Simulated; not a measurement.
The numbers below are computed, except where a source is named.
Species: neutral nobelium. Configuration: [Rn] 5f14 6d0.5 7s0.5 7p1 (fractional occupations, a model configuration).

Level of theory: Dirac Kohn-Sham, LDA (Slater exchange, Perdew-Wang correlation), spin-unpolarised, spherical densities, finite nucleus; open shells fill j = l - 1/2 first; Fermi nuclear charge, rms radius 5.9 fm (estimated from 0.836 A^(1/3) + 0.57 fm) (a radial shooting solver on a logarithmic mesh with Libxc functionals).

Energy parts (hartree):
| part | energy |
|---|---|
| total | -36741.8417 |
| kinetic | 47966.7291 |
| electron-nucleus | -97654.1974 |
| Hartree | 13511.0443 |
| exchange-correlation | -565.4177 |

Orbitals (lengths in bohr, moments of r in powers of bohr; <r^-3> diverges for s and p1/2; r(max) is where P^2 peaks):
orbital,occ.,eigenvalue (hartree),<r>,r(max),<r^-3>,<1/r>
1s1/2,2,-5488.978,0.01163,0.006643,-,149.3
2s1/2,2,-1067.852,0.04787,0.04117,-,38.76
2p1/2,2,-1035.612,0.03806,0.02831,-,38.89
2p3/2,4,-797.5042,0.04975,0.03865,51730,25.71
3s1/2,2,-277.9824,0.1254,0.1170,-,13.90
3p1/2,2,-262.7381,0.1169,0.1074,-,13.85
3p3/2,4,-206.4206,0.1378,0.1277,13440,10.34
3d3/2,4,-182.3410,0.1180,0.09728,2418,10.24
3d5/2,6,-171.6851,0.1240,0.1025,1738,9.621
4s1/2,2,-74.74823,0.2702,0.2593,-,5.962
4p1/2,2,-67.56733,0.2666,0.2540,-,5.864
4p3/2,4,-52.13479,0.3062,0.2922,3751,4.659
4d3/2,4,-40.78550,0.2993,0.2785,648.3,4.490
4d5/2,6,-38.07802,0.3105,0.2889,451.4,4.269
4f5/2,6,-23.10618,0.2921,0.2398,118.3,4.038
4f7/2,8,-22.34493,0.2975,0.2443,109.0,3.955
5s1/2,2,-17.29464,0.5460,0.5247,-,2.723
5p1/2,2,-14.27360,0.5606,0.5338,-,2.614
5p3/2,4,-10.18299,0.6437,0.6093,986.1,2.146
5d3/2,4,-5.76204,0.7005,0.6420,147.0,1.926
5d5/2,6,-5.16231,0.7288,0.6655,100.0,1.835
5f5/2,6,-0.30509,1.039,0.7781,14.16,1.302
5f7/2,8,-0.21912,1.087,0.7956,12.45,1.253
6s1/2,2,-2.37768,1.209,1.099,-,1.120
6p1/2,2,-1.47378,1.348,1.187,-,0.9923
6p3/2,4,-0.86558,1.654,1.419,131.5,0.7809
6d3/2,0.5,-0.05745,3.505,2.206,4.575,0.3889
6d5/2,0,-0.04116,4.044,2.472,2.409,0.3389
7s1/2,0.5,-0.18884,3.649,3.032,-,0.3440
7p1/2,1,-0.07493,5.031,4.059,-,0.2475
7p3/2,0,-0.04778,6.225,5.127,5.953,0.1979

The highest occupied level is 6d3/2 at -1.563 eV. Summed over all electrons, <r^2> = 97.26 bohr^2, which gives a Langevin (diamagnetic) susceptibility term of -77 x 10^-6 cm^3/mol. The electron density at the nucleus is 1.443e+07 e/bohr^3. The density falls to 0.001 e/bohr^3 at r = 5.06 bohr.

Timing: the run behind this took 0.32 s on one thread (processor not recorded).
